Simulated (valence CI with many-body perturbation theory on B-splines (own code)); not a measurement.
## Ts110+: E2, M1 decay

Calculated by valence CI with perturbative core correlation (CI+MBPT): five valence electrons over a frozen Dirac-Fock core [He], radial functions for each j: 9 s, 9 p, 8 d, 6 f, 3 g, 1 h, with the one-electron correlation potential Σ1 (screened to all orders), the two-electron term Σ2, the three-electron term Σ3, Breit, model QED; selected single and double excitations, second order for the rest (own B-spline code, finite nucleus).

No measured spectrum was set against this ion. As an estimate, large intervals hold to a few tenths of a per cent, small ones and those within an open d or f shell to about a per cent. Among the levels kept, up to 970 cm⁻¹ of a level comes from second order outside the variational space, and about a tenth of that is noise between levels of different J, which matters for small intervals. The start configuration was taken from a lighter ion of the sequence.

Lines 1 to 43 of 43 in falling wavelength, among levels below 37524 eV, chosen from the decays that carry over 1 % of a level's rate. Wavelengths and rates use the calculated energies. Electric multipoles are in the length gauge, E1 and E2 with the static RPA response of the core. S is in atomic units (e²a₀⁴ for E2 and M2, e²a₀⁶ for E3), for M1 in squared Bohr magnetons. Weak lines are less certain than strong ones. Lines between different terms over intervals too small for the method are left out, as are lines whose strength nearly cancels.

Levels are named by their leading jj configuration (3d3/2^4 stands for four electrons in 3d with j = 3/2), which in mixed levels can hold well under half, so a name can repeat and another be missing. Letters in brackets count levels of one name in rising energy.

```
λ vac (nm)                               Upper                       Lower  Type   A (s⁻¹)  S (a.u.)
    0.1408          (2s^2 2p1/2^2 4p3/2) J=3/2  (2s^2 2p1/2^2 3p3/2) J=3/2    E2  2.72e+12  5.37e-05
   0.09338          (2s^2 2p1/2^2 4d3/2) J=3/2     (2s^2 2p1/2^2 3s) J=1/2    E2  1.49e+13  3.78e-05
   0.09206          (2s^2 2p1/2^2 4f5/2) J=5/2  (2s^2 2p1/2^2 3p1/2) J=1/2    E2  3.11e+13  1.10e-04
   0.08621          (2s^2 2p1/2 2p3/2^2) J=3/2  (2s^2 2p1/2^2 2p3/2) J=3/2    M1  2.13e+13  2.02e+00
   0.08621          (2s^2 2p1/2 2p3/2^2) J=3/2  (2s^2 2p1/2^2 2p3/2) J=3/2    E2  3.32e+11  5.65e-07
   0.08616          (2s^2 2p1/2 2p3/2^2) J=5/2  (2s^2 2p1/2^2 2p3/2) J=3/2    M1  3.52e+12  5.01e-01
   0.08616          (2s^2 2p1/2 2p3/2^2) J=5/2  (2s^2 2p1/2^2 2p3/2) J=3/2    E2  1.14e+12  2.91e-06
   0.08591      (2s^2 2p1/2 2p3/2 3p1/2) J=1/2  (2s^2 2p1/2^2 3p1/2) J=1/2    M1  1.43e+13  6.74e-01
   0.08591  (2s^2 2p1/2 2p3/2 3p1/2) J=3/2 [a]  (2s^2 2p1/2^2 3p1/2) J=1/2    M1  9.35e+12  8.80e-01
   0.08591      (2s^2 2p1/2 2p3/2 3p1/2) J=5/2  (2s^2 2p1/2^2 3p1/2) J=1/2    E2  7.06e+11  1.77e-06
   0.08551                (2s^2 2p3/2^3) J=3/2  (2s^2 2p1/2 2p3/2^2) J=1/2    M1  5.38e+12  4.99e-01
   0.08541          (2s^2 2p1/2 2p3/2^2) J=1/2  (2s^2 2p1/2^2 2p3/2) J=3/2    M1  1.09e+13  5.01e-01
   0.08541          (2s^2 2p1/2 2p3/2^2) J=1/2  (2s^2 2p1/2^2 2p3/2) J=3/2    E2  8.52e+11  6.91e-07
   0.08507  (2s^2 2p1/2 2p3/2 3p1/2) J=3/2 [b]  (2s^2 2p1/2^2 3p1/2) J=1/2    M1  4.86e+12  4.44e-01
   0.08477                (2s^2 2p3/2^3) J=3/2  (2s^2 2p1/2 2p3/2^2) J=5/2    M1  5.53e+12  4.99e-01
   0.08477                (2s^2 2p3/2^3) J=3/2  (2s^2 2p1/2 2p3/2^2) J=5/2    E2  1.83e+12  2.86e-06
   0.08473                (2s^2 2p3/2^3) J=3/2  (2s^2 2p1/2 2p3/2^2) J=3/2    M1  2.19e+13  1.98e+00
   0.06098      (2s^2 2p1/2 2p3/2 3p1/2) J=1/2  (2s^2 2p1/2 2p3/2^2) J=1/2    M1  2.73e+12  4.59e-02
   0.06098  (2s^2 2p1/2 2p3/2 3p1/2) J=3/2 [a]  (2s^2 2p1/2 2p3/2^2) J=1/2    E2  2.53e+12  7.63e-07
   0.06098  (2s^2 2p1/2 2p3/2 3p1/2) J=3/2 [a]  (2s^2 2p1/2 2p3/2^2) J=1/2    M1  1.63e+12  5.49e-02
   0.06098      (2s^2 2p1/2 2p3/2 3p1/2) J=5/2  (2s^2 2p1/2 2p3/2^2) J=1/2    E2  6.25e+12  2.83e-06
   0.06073          (2s^2 2p1/2^2 3p1/2) J=1/2  (2s^2 2p1/2^2 2p3/2) J=3/2    E2  3.21e+13  4.73e-06
   0.06073          (2s^2 2p1/2^2 3p1/2) J=1/2  (2s^2 2p1/2^2 2p3/2) J=3/2    M1  8.17e+12  1.36e-01
   0.06061      (2s^2 2p1/2 2p3/2 3p1/2) J=1/2  (2s^2 2p1/2 2p3/2^2) J=5/2    E2  6.48e+12  9.47e-07
   0.06060  (2s^2 2p1/2 2p3/2 3p1/2) J=3/2 [a]  (2s^2 2p1/2 2p3/2^2) J=5/2    M1  5.46e+12  1.80e-01
   0.06060  (2s^2 2p1/2 2p3/2 3p1/2) J=3/2 [a]  (2s^2 2p1/2 2p3/2^2) J=5/2    E2  8.88e+11  2.59e-07
   0.06060      (2s^2 2p1/2 2p3/2 3p1/2) J=5/2  (2s^2 2p1/2 2p3/2^2) J=5/2    E2  1.80e+13  7.90e-06
   0.06060      (2s^2 2p1/2 2p3/2 3p1/2) J=5/2  (2s^2 2p1/2 2p3/2^2) J=5/2    M1  3.88e+12  1.92e-01
   0.06058      (2s^2 2p1/2 2p3/2 3p1/2) J=1/2  (2s^2 2p1/2 2p3/2^2) J=3/2    E2  9.73e+12  1.42e-06
   0.06058      (2s^2 2p1/2 2p3/2 3p1/2) J=1/2  (2s^2 2p1/2 2p3/2^2) J=3/2    M1  6.95e+12  1.15e-01
   0.06058  (2s^2 2p1/2 2p3/2 3p1/2) J=3/2 [a]  (2s^2 2p1/2 2p3/2^2) J=3/2    E2  1.79e+13  5.22e-06
   0.06058      (2s^2 2p1/2 2p3/2 3p1/2) J=5/2  (2s^2 2p1/2 2p3/2^2) J=3/2    E2  4.51e+12  1.97e-06
   0.06056  (2s^2 2p1/2 2p3/2 3p1/2) J=3/2 [b]  (2s^2 2p1/2 2p3/2^2) J=1/2    E2  3.69e+12  1.07e-06
   0.06019  (2s^2 2p1/2 2p3/2 3p1/2) J=3/2 [b]  (2s^2 2p1/2 2p3/2^2) J=5/2    E2  1.70e+13  4.80e-06
   0.06017  (2s^2 2p1/2 2p3/2 3p1/2) J=3/2 [b]  (2s^2 2p1/2 2p3/2^2) J=3/2    M1  3.90e+12  1.26e-01
   0.06017  (2s^2 2p1/2 2p3/2 3p1/2) J=3/2 [b]  (2s^2 2p1/2 2p3/2^2) J=3/2    E2  2.76e+12  7.78e-07
   0.05028          (2s^2 2p1/2^2 3p3/2) J=3/2  (2s^2 2p1/2^2 2p3/2) J=3/2    E2  2.30e+13  2.64e-06
   0.03705          (2s^2 2p1/2^2 4p3/2) J=3/2  (2s^2 2p1/2^2 2p3/2) J=3/2    E2  8.87e+12  2.21e-07
   0.03659          (2s^2 2p1/2^2 4f5/2) J=5/2  (2s^2 2p1/2^2 2p3/2) J=3/2    E2  2.46e+13  8.65e-07
   0.03643          (2s^2 2p1/2^2 4f7/2) J=7/2  (2s^2 2p1/2^2 2p3/2) J=3/2    E2  9.97e+13  4.57e-06
   0.03558      (2s^2 2p1/2 2p3/2 3p1/2) J=1/2  (2s^2 2p1/2^2 2p3/2) J=3/2    M1  5.49e+11  1.83e-03
   0.03558  (2s^2 2p1/2 2p3/2 3p1/2) J=3/2 [a]  (2s^2 2p1/2^2 2p3/2) J=3/2    M1  5.40e+11  3.61e-03
   0.03558      (2s^2 2p1/2 2p3/2 3p1/2) J=5/2  (2s^2 2p1/2^2 2p3/2) J=3/2    M1  5.31e+11  5.32e-03
```

Cost: the calculation behind this needed 3.6 min of wall time on one thread of AMD EPYC 7R43 (Zen 3). The host was shared with other jobs.
